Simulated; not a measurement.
**A geometry optimisation of CH3Cl2Pb− with r2SCAN-D4/def2-SVPD**

The starting geometry of this gas-phase triplet was optimised with GFN2-xTB as a singlet; its bonds are those of `[CH3][Pb-]([Cl])[Cl]`.

```xyz
7

C    -1.6581    2.3703   -2.2834
Cl   -3.9886   -0.4580   -1.5609
Cl    0.2038   -0.7708   -1.5079
Pb   -1.8107    0.6354   -0.6307
H    -2.5027    2.3657   -2.9647
H    -1.6381    3.3455   -1.7957
H    -0.7571    2.2889   -2.8834
```

Task: Predict what becomes of its bonds when it is optimised with r2SCAN-D4/def2-SVPD.

Result: It falls apart into Cl2Pb + CH3 (formulas without charges). Contacts that open: C1–Pb4 (2.40 → 3.41 Å).

The energy falls by 1.34 eV over 43 steps:

| step | E − E(last) (eV) |
| --- | --- |
| 1 | 1.336 |
| 6 | 0.146 |
| 10 | 0.120 |
| 15 | 0.071 |
| 20 | 0.061 |
| 24 | 0.060 |
| 29 | 0.046 |
| 34 | 0.007 |
| 38 | 0.000 |
| 43 | 0.000 |

Final geometry (Å):

```csv
atom,x (Å),y (Å),z (Å)
C,-1.3205,3.0131,-2.6011
Cl,-3.8293,-2.0345,-0.3413
Cl,-0.2105,-0.4257,-1.5701
Pb,-2.7910,0.2085,-1.3270
H,-1.8575,3.0993,-3.5452
H,-1.5225,3.7249,-1.8012
H,-0.6202,2.1912,-2.4409
```

No frequencies were run, so the end isn't proven a minimum. Open shells are spin-unrestricted. The triplet needn't be the ground state. Atoms past krypton carry core potentials, without spin–orbit terms. Run with an electronic-structure code, 8.5 min on 4 threads of Arm Neoverse N1 (shared host).
